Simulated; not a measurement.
Reactions of `N=CBCCF`.

Program: an electronic-structure code. Geometries: PBE0-D4/def2-TZVP. ΔE: electronic, gas phase. CBS: MP2 limit from def2 TZ/QZ plus the TZ coupled-cluster correction, frozen cores. This one scheme is used for every species, atoms too. Double bonds are as drawn, so ΔE can hold a change between cis and trans. DFT in def2-TZVPP. No spin–orbit coupling; open shells (•) take unrestricted orbitals. Spin–orbit coupling would lower the free atoms: a little for B, C, F. Each species was taken in one conformer, which may not be the lowest.

| reaction | ωB97X-V (kJ/mol) | B2PLYP (kJ/mol) | HF/CBS(def2) (kJ/mol) | CCSD/CBS(def2) (kJ/mol) |
| --- | --- | --- | --- | --- |
| `N=CBCCF` + H₂O → `N=CBO` + `CCF` | -157 | -163 | -165 | -153 |
| `N=CBCCF` → `BC(=C)NCF` | 8 | 3 | 12 | 11 |
| `N=CBCCF` + `COCF` → `COCBC=N` + `FCCF` | 42 | 41 | 37 | 41 |
| `N=CBCCF` → B• + 3 C• + F• + 7 H• + N• | 5111 | 5059 | 3713 | 5003 |
| `N=CBCCF` → `C/C(BN)=C\F` | -192 | -200 | -184 | -195 |
| `N=CBCCF` + SiH₄ → `N=CB[SiH3]` + `CCF` | 29 | 28 | 28 | 28 |
| `N=CBCCF` + NH₃ → `N=CBN` + `CCF` | -140 | -148 | -148 | -140 |
| `N=CBCCF` → `BN/C(C)=C\F` | -126 | -131 | -117 | -125 |
| `N=CBCCF` + dimethyl ether → `COCBC=N` + `CCF` | -3 | -4 | -6 | -3 |
| `N=CBCCF` + `CBF` → `CB(F)BC=N` + `CCF` | 30 | 29 | 34 | 32 |

**Question.** Give the CCSD(T)/CBS values in the same order. (Best estimate.)

**Answer.** The program gave: -152, 8, 43, 5082, -197, 29, -139, -128, -2, 32 kJ/mol.

Largest T1 diagnostic: 0.015, for `CB(F)BC=N`.

Wall-clock times of runs on species here (3 to 14 atoms): PBE0-D4/def2-TZVPP single point (17 runs), 0.2 to 5.5 s each; wB97X-V/def2-TZVPP single point (17 runs), 0.5 to 16 s each; CCSD(T)/def2-TZVPP single point (17 runs), 0.3 s to 6.3 min each; PBE0-D4/def2-TZVP vibrational analysis (13 runs), 0.8 s to 5.5 min each. They ran on 2 to 4 threads of various AMD EPYC, Arm Neoverse and Intel Xeon processors (where recorded). Some hosts were shared with other jobs. The program was a development build.
